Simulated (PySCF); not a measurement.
Predicted microwave data (PBE0-D3(BJ)/def2-SVP geometry optimisation, gas phase (PySCF)) for one isomer of C2H6Cl2Si2:

- Rotational constants: A = 4556, B = 463.1, C = 424.6 MHz
- Dipole components: |μa| = 0.88 D, |μb| = 0.04 D, |μc| = 0.00 D
- Inertial defect: -11.81 u·Å²
- κ: -0.98

Problem. Which candidate fits, each taken in the one conformer that was computed?
A. `[SiH3:1][SiH2:2][CH:3]=[C:4]([Cl:5])[Cl:6]` with Si1–Si2–C3–C4 -54°
B. `[Cl:1]/[CH:2]=[CH:3]/[SiH2:4][SiH2:5][Cl:6]` with C2–C3–Si4–Si5 0°, C3–Si4–Si5–Cl6 179°

Solution. B. It is Cl/C=C/[SiH2][SiH2]Cl, a near-prolate asymmetric top, point group Cs. The candidates at the same level (rigid rotor, commonest isotopes):

```json
{"SMILES": "Cl/C=C/[SiH2][SiH2]Cl", "A (MHz)": "4556", "B (MHz)": "463.1", "C (MHz)": "424.6", "μa (D)": "0.88", "μb (D)": "0.04", "μc (D)": "0.00", "Δ (u·Å²)": "-11.81", "point group": "Cs", "rotor": "near-prolate asymmetric top"}
{"SMILES": "[SiH3][SiH2]C=C(Cl)Cl", "A (MHz)": "2590", "B (MHz)": "791.7", "C (MHz)": "681.9", "μa (D)": "0.06", "μb (D)": "0.70", "μc (D)": "0.05", "Δ (u·Å²)": "-92.32", "point group": "C1", "rotor": "asymmetric top"}
```

`[SiH3][SiH2]C=C(Cl)Cl` has B 71 % too high. In the right answer the mirror of this Cs structure is the ab plane, so μc vanishes by symmetry (the 0.01 D computed is a residue). No structure here is proved a minimum.

Time and hardware: of two timed runs behind this (PBE0-D3(BJ)/def2-SVP geometry optimisation; inputs of 12 atoms), the shorter needed 49 s of wall time and the longer 94 s, on one thread of Arm Neoverse V1 or Arm Neoverse V2. The hosts were shared, so the times are rough.
